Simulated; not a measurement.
Reaction (redistribution): `CN[SiH2]OC` + `C[O][SnH3]` → `CO[SiH2]OC` + `C[NH][SnH3]`

Isolated molecules relaxed with PBE0-D4/def2-TZVP; ΔE leaves out vibrations. CBS: MP2 limit from def2 TZ/QZ plus the TZ coupled-cluster correction, frozen cores. Functionals use def2-TZVPP. B3LYP here is the variant with VWN-RPA as its local correlation; programs differ in this. def2 core potentials past Kr. For Sn outer-core shells are correlated without core-valence functions, which leaves a few kJ/mol of doubt a bond. One conformer a species, not always the lowest.

```json
{"level": "ωB97M-V", "ΔE (kJ/mol)": "-17.6"}
{"level": "r2SCAN", "ΔE (kJ/mol)": "-16.3"}
{"level": "B3LYP", "ΔE (kJ/mol)": "-17.4"}
{"level": "CCSD/CBS(def2)", "ΔE (kJ/mol)": "-19.8"}
```

(1) What does CCSD(T)/CBS give? (An estimate is asked.)

Largest T1 diagnostic among the species: 0.013.

Answers

(1) Computed: -19.1 kJ/mol. The listed levels differ from it by 1.5, 2.8, 1.7, -0.7 kJ/mol.

CCSD(T)/CBS has its own doubt, a few kJ/mol and more with outer-core shells, so smaller differences from it don't rank the levels.

Wall-clock times of runs on species here: PBE0-D4/def2-TZVP vibrational analysis (3 runs), 1.7 to 3.4 min each. They ran on 2 to 4 threads of Intel Xeon Platinum 8259CL (where recorded). Some shared hosts; development build.
